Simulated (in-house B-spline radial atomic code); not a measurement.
Configurations of Fr IX (Fr8+), with energies counted from [Xe] 4f14 5d10 6s1. All numbers are computed (Dirac-Hartree-Fock, average of configuration; Fermi nucleus of rms radius 5.6951 fm) with an all-electron radial atomic-structure program (B-spline basis), not measured. Energies include first-order Breit, QED and recoil terms.

Occupations are held fixed; configurations that lie above the ionisation limit could autoionise.

```json
{"configuration": "[Xe] 4f14 5d9 6s2", "E - E(ref) (eV)": "42.384", "highest orbital": "6s1/2", "its <r> (bohr)": "1.575"}
{"configuration": "[Xe] 4f14 5d10 6d1", "E - E(ref) (eV)": "46.618", "highest orbital": "6d5/2", "its <r> (bohr)": "2.282"}
{"configuration": "[Xe] 4f14 5d10 7s1", "E - E(ref) (eV)": "54.422", "highest orbital": "7s1/2", "its <r> (bohr)": "2.839"}
{"configuration": "[Xe] 4f14 5d9 5f1 6s1", "E - E(ref) (eV)": "79.34", "highest orbital": "5f7/2", "its <r> (bohr)": "1.468"}
{"configuration": "[Xe] 4f14 5d10 9g1", "E - E(ref) (eV)": "106.48", "highest orbital": "9g7/2", "its <r> (bohr)": "11.97"}
{"configuration": "[Xe] 4f14 5d10 10g1", "E - E(ref) (eV)": "109.15", "highest orbital": "10g7/2", "its <r> (bohr)": "15.09"}
{"configuration": "[Xe] 4f14 5d9 6s1 6f1", "E - E(ref) (eV)": "114.09", "highest orbital": "6f7/2", "its <r> (bohr)": "3.034"}
{"configuration": "[Xe] 4f14 5d9 6s1 10p1", "E - E(ref) (eV)": "144.29", "highest orbital": "10p3/2", "its <r> (bohr)": "9.174"}
{"configuration": "[Kr] 4d10 4f14 5s2 5p5 5d10 6s1 8f1", "E - E(ref) (eV)": "240.13", "highest orbital": "8f7/2", "its <r> (bohr)": "6.872"}
{"configuration": "[Xe] 4f13 5d10 6s1 6p1", "E - E(ref) (eV)": "262.21", "highest orbital": "6p3/2", "its <r> (bohr)": "1.827"}
{"configuration": "[Xe] 4f13 5d10 6s1 8g1", "E - E(ref) (eV)": "347.11", "highest orbital": "8g7/2", "its <r> (bohr)": "9.101"}
{"configuration": "[Kr] 4d9 4f14 5s2 5p6 5d10 6s1 8f1", "E - E(ref) (eV)": "670.49", "highest orbital": "8f7/2", "its <r> (bohr)": "6.842"}
```

(1) Order these further configurations by energy, lowest first.
A. [Kr] 4d9 4f14 5s2 5p6 5d10 6s1 9g1
B. [Kr] 4d10 4f14 5s2 5p5 5d10 6s1 6g1
C. [Xe] 4f14 5d10 10f1
D. [Xe] 4f14 5d10 7g1
E. [Kr] 4d10 4f14 5s2 5p5 5d10 6s1 7f1

(2) How far above the reference does [Kr] 4d9 4f14 5s2 5p6 5d10 6s1 8p1 lie?

(3) How far above the reference does [Xe] 4f14 5d10 8d1 lie?

(4) How far above the reference does [Xe] 4f13 5d10 6s1 9d1 lie?

(5) One of these lies 146.6 eV from the reference. Which?
A. [Xe] 4f14 5d9 6s1 8g1
B. [Xe] 4f14 5d10 7f1
C. [Kr] 4d10 4f14 5s2 5p5 5d10 6s1 9g1
D. [Kr] 4d9 4f14 5s2 5p6 5d10 6s1 6p1

Answers

(1) D (97.324 eV), C (106.03 eV), E (230.66 eV), B (232.95 eV), A (681.05 eV).

(2) 656.98 eV; its least bound orbital is 8p3/2 with <r> = 4.839 bohr.

(3) 89.129 eV; its least bound orbital is 8d5/2 with <r> = 5.626 bohr.

(4) 341.86 eV; its least bound orbital is 9d5/2 with <r> = 7.714 bohr.

(5) A.

Time and hardware: 25 timed runs behind this needed 1.4 to 2 s of wall time each (median 1.7 s), on one thread (processor not recorded).
